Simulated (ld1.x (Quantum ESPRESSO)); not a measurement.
At (Z = 85) TM: all-electron and pseudo phase curves

* Element: At (Z = 85)
* Generator: ld1.x (Quantum ESPRESSO) 7.5
* Type: norm-conserving Troullier–Martins (Kleinman–Bylander form)
* Functional: PBEsol
* Relativity: fully relativistic
* Frozen core: [Xe] 4f14
* Valence charge: 17
* Reference configuration: 5d10 6s1.5 6p5.5
* Partial waves: 6p (bound): rc 2.54 bohr; 5d (bound): rc 1.30 bohr; 6s (bound): rc 1.30 bohr
* Local potential: the s channel
* Core correction: a·sin(br)/r model core inside 0.90 bohr

Open shells are filled in proportion to 2j + 1 (rel_dist='average').

The phase is arctan(r·u′/u) with u = r·R(r), unwrapped; energies in Ry, scanned from -5 to 5 Ry. A pole is an energy at which the radial function vanishes at the test radius. The pseudo phase is shifted by a multiple of π to meet the all-electron one at the reference energy, and phase errors are pseudo minus all-electron; the curves can meet again beyond the range given. Levels narrower than the energy grid can be missing from the lists of poles.

Problem. For each channel, where are the poles, and over which energies does the pseudopotential scatter like the atom?

Solution.

```json
{"channel": "s", "radius (bohr)": "2.76", "reference energy (Ry)": "-1.45", "poles, all-electron": "-0.84", "poles, pseudo": "-0.89, -0.04", "unbroken range about the reference energy with phases within 0.05 rad": "below -0.6", "phase error 1 Ry above the reference energy (rad)": "-0.092"}
{"channel": "p1/2", "radius (bohr)": "2.76", "reference energy (Ry)": "-0.68", "poles, all-electron": "0.35", "poles, pseudo": "0.35", "unbroken range about the reference energy with phases within 0.05 rad": "below 3.0", "phase error 1 Ry above the reference energy (rad)": "+0.000"}
{"channel": "p3/2", "radius (bohr)": "2.76", "reference energy (Ry)": "-0.46", "poles, all-electron": "1.01", "poles, pseudo": "0.98", "unbroken range about the reference energy with phases within 0.05 rad": "below 3.2", "phase error 1 Ry above the reference energy (rad)": "-0.003"}
{"channel": "d3/2", "radius (bohr)": "2.76", "reference energy (Ry)": "-3.12", "poles, all-electron": "-3.09, 3.25", "poles, pseudo": "-3.09, 3.56", "unbroken range about the reference energy with phases within 0.05 rad": "below 0.3", "phase error 1 Ry above the reference energy (rad)": "+0.001"}
{"channel": "d5/2", "radius (bohr)": "2.76", "reference energy (Ry)": "-2.83", "poles, all-electron": "-2.79, 3.43", "poles, pseudo": "-2.79, 3.72", "unbroken range about the reference energy with phases within 0.05 rad": "below 0.4", "phase error 1 Ry above the reference energy (rad)": "+0.001"}
```

Note: ghost state, extra bound levels that the all-electron valence spectrum of the same l lacks: p1/2 at -361.3 eV. A true bound ghost makes a file unfit for plane-wave use.

Phases in the s channel:

| E (Ry) | all-electron | pseudo |
| --- | --- | --- |
| -5.00 | 1.381 | 1.380 |
| -4.74 | 1.373 | 1.372 |
| -4.48 | 1.364 | 1.363 |
| -4.22 | 1.353 | 1.353 |
| -3.96 | 1.341 | 1.340 |
| -3.70 | 1.326 | 1.325 |
| -3.44 | 1.307 | 1.306 |
| -3.18 | 1.283 | 1.280 |
| -2.92 | 1.249 | 1.246 |
| -2.66 | 1.198 | 1.194 |
| -2.40 | 1.114 | 1.108 |
| -2.14 | 0.939 | 0.928 |
| -1.88 | 0.426 | 0.407 |
| -1.62 | -0.754 | -0.759 |
| -1.36 | -1.295 | -1.295 |
| -1.10 | -1.479 | -1.485 |
| -0.84 | -1.571 | -1.588 |
| -0.58 | -1.629 | -1.676 |
| -0.32 | -1.673 | -1.996 |
| -0.06 | -1.710 | -4.696 |
| 0.20 | -1.745 | -4.794 |
| 0.46 | -1.782 | -4.840 |
| 0.72 | -1.822 | -4.877 |
| 0.98 | -1.870 | -4.913 |
| 1.24 | -1.931 | -4.951 |
| 1.50 | -2.016 | -4.995 |
| 1.76 | -2.143 | -5.050 |
| 2.02 | -2.352 | -5.123 |
| 2.28 | -2.719 | -5.226 |
| 2.54 | -3.274 | -5.387 |
| 2.80 | -3.787 | -5.656 |
| 3.06 | -4.099 | -6.097 |
| 3.32 | -4.278 | -6.637 |
| 3.58 | -4.388 | -7.046 |
| 3.84 | -4.462 | -7.290 |
| 4.10 | -4.515 | -7.437 |
| 4.36 | -4.555 | -7.532 |
| 4.62 | -4.586 | -7.598 |
| 4.88 | -4.611 | -7.646 |

Cost: the calculation behind this took 3.1 s of wall time on one thread (processor not recorded).
